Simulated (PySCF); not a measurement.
A side-by-side comparison of computed properties.

First species: C2H4O2Si.
InChI=1S/C2H4O2Si/c1-2-5(3)4/h1,3-5H

Second species: AlCl2(OEt), C₂H₅AlCl₂O.
SMILES: `CC[O][Al]([Cl])[Cl]`

Levels: wB97X-D/def2-SVPD for HOMO energy, LUMO energy, HOMO–LUMO gap and static isotropic polarisability; TDDFT wB97X-D/def2-SVPD for lowest singlet excitation; TDA wB97X-D/def2-SVPD for lowest triplet excitation (Tamm–Dancoff). Geometries: PBE0-D3(BJ)/def2-SVP. All species are isolated and taken at one optimised geometry, non-relativistic unless stated; the electronic structure was computed with PySCF and density fitting.

Dipoles, sizes and rotational constants follow the conformer. The torsions of the flexible species, by atom-mapped SMILES:
- `[CH:1]#[C:2][SiH:3]([OH:4])[OH:5]`: H–O4–Si3–C2 -53°, H–O5–Si3–C2 12°

**Question.** Which has the higher S1 energy?

**Answer.** The second: 6.66 eV against 6.02 eV, a difference of 0.64 eV.

**Question.** Which has the higher static isotropic polarisability?

**Answer.** The second: 76.6 au against 54.1 au, a difference of 22.5 au.

**Question.** Which of the two has the higher T1 energy, and by how much?

**Answer.** The second: 6.45 eV against 5.00 eV, a difference of 1.45 eV.

**Question.** Which has the higher HOMO–LUMO gap?

**Answer.** The first: 11.67 eV against 11.00 eV, a difference of 0.67 eV.

**Question.** Which of the two has the higher LUMO energy, and by how much?

**Answer.** The first: 1.22 eV against 0.51 eV, a difference of 0.71 eV.

On the first: The vertical singlet–triplet gap S1 − T1 is 1.02 eV (TDDFT singlet less Tamm–Dancoff triplet; S1: HOMO→LUMO, weight 0.63; T1: HOMO−1→LUMO, weight 0.41, beside HOMO→LUMO+1, weight 0.35). The polarisability is 8.02 Å³ as a volume (1 au = 0.148185 Å³), or 1.18 au for each of the 46 electrons.

On the second: The polarisability is 11.36 Å³ as a volume (1 au = 0.148185 Å³), or 1.06 au for each of the 72 electrons. The 15 singlets span 6.66 to 9.12 eV, and their oscillator strengths add up to 0.71.

Of two timed runs behind this (TDDFT wB97X-D/def2-SVPD; inputs of 9 to 11 atoms), the shorter needed 78 s of wall time and the longer 98 s, on one thread of Intel Xeon at 2.5 GHz (where recorded). Some hosts were shared, so the times are rough.
